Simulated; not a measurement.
Input (wB97M-V/def2-TZVPD):

Input:
```yaml
crystal:
  periodic: [false, false, false]
  atoms:
    - {symbol: Sc, position_ang: [0.38147081, 0.18478914, 0.12900399]}
    - {symbol: F, position_ang: [-0.65158491, 0.88829231, -1.12099913]}
    - {symbol: F, position_ang: [-0.23851365, -1.31946697, 0.81998983]}
basis:
  gaussian:
    orbitals: def2-TZVPD
hamiltonian:
  xc: {name: wB97M-V}
magnetization: {spin_polarized: true, initial_magnetization: 1}
```

Output:

```
Functional definition: wB97M-V
integrals: 0.07 GiB planned
918 factors; their error is unknown
integrals: 0.10 GiB planned
217 factors; integrals over basis functions are off by at most 6.5e-5 eV
mean field: 0.89 GiB planned
mean field evaluation 1: about -26130.7404 eV, gradient 4.2e1 eV
mean field evaluation 2: about -26120.1189 eV, gradient 7.9e1 eV
mean field evaluation 4: about -26136.9713 eV, gradient 1.9e0 eV
mean field evaluation 8: about -26137.0221 eV, gradient 1.5e-1 eV
mean field evaluation 16: about -26137.0617 eV, gradient 1.4e-2 eV
mean field evaluation 32: about -26137.0467 eV, gradient 1.5e0 eV
mean field -26137.06170489 eV, -960.5193013180 hartree, gradient 3.3e-5 eV, S^2 0.750404; 4 other end points of the search recorded, 0 dependent functions left out
reference -26137.06175835 eV, -960.5193032826 hartree; 20, 19 occupied and 108, 109 virtual orbitals, 918 factors
Total energy: -26137.06175835 eV, -960.5193032826 hartree
```

This state (charge 0, doublet) is run at the relaxed geometry of the species with charge 1 and multiplicity 1.
